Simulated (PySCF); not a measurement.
Computed with PBE-D3(BJ)/def2-TZVP // PBE-D3(BJ)/def2-SVP in PySCF. All species are isolated molecules in the gas phase. 

Reference species: [W(Cl)3(CH3)3] (neutral, multiplicity 1).

```yaml
LUMO: -4.50 eV
dipole_moment: 2.24 D
HOMO–LUMO gap: 2.60 eV
charge on the central atom (Mulliken): 0.83 e
```

Changed species: [W(Cl)5(CH3)] (1 of 6 Cl replaced by CH3; the reference has 3 of 6 Cl replaced by CH3).

Problem. Give the shifts of the LUMO, dipole moment, HOMO–LUMO gap and charge on the central atom (Mulliken).

Solution. the LUMO falls by 0.97 eV, to -5.47 eV; the dipole moment decreases by 0.75 D, to 1.49 D; the HOMO–LUMO gap falls by 0.99 eV, to 1.61 eV; the charge on the central atom (Mulliken) goes up by 0.03 e, to 0.86 e.
